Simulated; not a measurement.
Values are calculated unless marked as measured or tabulated.
All-electron atom: Ni4+ in [Ar] 3d6. Level of theory: non-relativistic Kohn-Sham, PBE, spin-polarised, spherical densities, point nucleus; open shells are filled with parallel spins first (a radial shooting solver on a logarithmic mesh with Libxc functionals).

Unscreened Slater integrals over Kohn-Sham orbitals (cm^-1). They are taken over the spin-up orbitals.

F0(3d,3d): 242840
F2(3d,3d): 115300
F4(3d,3d): 72331
F0(3d,3p): 250710
F2(3d,3p): 120460
G1(3d,3p): 147670
G3(3d,3p): 90757
F0(3d,3s): 254120
G2(3d,3s): 112560
F0(3p,3p): 261120
F2(3p,3p): 131170
F0(3p,3s): 264610
G1(3p,3s): 175490
F0(3s,3s): 268460

Derived for the open shells (J is the average intra-shell exchange parameter used in DFT+U). 3d: Racah B = F2/49 - 5 F4/441 = 1533 cm^-1, C = 35 F4/441 = 5741 cm^-1, C/B = 3.74, F4/F2 = 0.627, J = (F2 + F4)/14 = 13400 cm^-1.

Timing: the run behind this took 0.13 s on one thread (processor not recorded).
